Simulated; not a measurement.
The radium ion Ra4+, 84 electrons, occupied as [Xe] 4f14 5d10 6s1 6p5 (not the ground configuration).

Method: scalar-relativistic Kohn-Sham, PBEsol, spin-polarised, spherical densities, finite nucleus; open shells are filled with parallel spins first (spin-orbit coupling, left out, can overturn this in heavy ions); Fermi nuclear charge, rms radius 5.7211 fm; computed with a radial shooting solver on a logarithmic mesh with Libxc functionals.

Energy parts (eV):
| part | energy |
|---|---|
| total | -678991.97 |
| kinetic | 784040.10 |
| electron-nucleus | -1703829.76 |
| Hartree | 252461.19 |
| exchange-correlation | -11663.50 |

Orbitals (lengths in bohr, moments of r in powers of bohr; r(max) is where P^2 peaks):
orbital  occ.  eigenvalue (eV)      <r>       <r^4>    r(max)   <1/r>
1s up       1        -104125.9  0.01457   2.477e-07  0.008788   113.4
1s down     1        -104125.8  0.01457   2.477e-07  0.008788   113.4
2s up       1        -19171.25  0.06122  0.00003465   0.05168   26.71
2s down     1        -19171.20  0.06122  0.00003465   0.05168   26.71
2p up       3        -16171.22  0.05640  0.00003025   0.04364   22.83
2p down     3        -16171.16  0.05640  0.00003025   0.04364   22.83
3s up       1        -4785.457   0.1579    0.001228    0.1459   9.878
3s down     1        -4785.397   0.1579    0.001228    0.1459   9.878
3p up       3        -3942.188   0.1611    0.001421    0.1476   8.772
3p down     3        -3942.125   0.1611    0.001421    0.1476   8.772
3d up       5        -3157.409   0.1463    0.001093    0.1204   8.180
3d down     5        -3157.349   0.1463    0.001093    0.1204   8.180
4s up       1        -1203.464   0.3440     0.02555    0.3260   4.293
4s down     1        -1203.369   0.3440     0.02555    0.3260   4.293
4p up       3        -927.3648   0.3688     0.03489    0.3464   3.815
4p down     3        -927.2616   0.3688     0.03488    0.3464   3.815
4d up       5        -631.7504   0.3843     0.04483    0.3503   3.443
4d down     5        -631.6352   0.3843     0.04482    0.3503   3.443
4f up       7        -312.1675   0.3876     0.05751    0.3078   3.087
4f down     7        -312.0462   0.3876     0.05747    0.3078   3.087
5s up       1        -281.4488   0.7312      0.5038    0.6884   1.894
5s down     1        -281.2150   0.7310      0.5026    0.6885   1.894
5p up       3        -198.7653   0.8245      0.8390    0.7647   1.637
5p down     3        -198.4897   0.8236      0.8330    0.7647   1.638
5d up       5        -108.1154   0.9906       1.908    0.8801   1.328
5d down     5        -107.5921   0.9864       1.868    0.8790   1.334
6s up       1         -71.8838    1.615       11.80     1.496  0.8088
6s down     0         -70.2394    1.614       11.88     1.491  0.8107
6p up       3         -51.5328    1.916       23.70     1.762  0.6705
6p down     2         -49.9249    1.930       24.58     1.765  0.6661

The highest occupied level is 6p down at -49.925 eV. The configuration is held as typed, so some empty levels lie below it. Spin moment in Bohr magnetons: 2. Summed over all electrons, <r^2> = 46.24 bohr^2, which gives a Langevin (diamagnetic) susceptibility term of -36.6 x 10^-6 cm^3/mol. The electron density at the nucleus is 4.841e+06 e/bohr^3 (large components only). The density falls to 0.001 e/bohr^3 at r = 3.59 bohr.

Run time: the calculation behind this took 0.22 s (wall time) on one thread (processor not recorded).
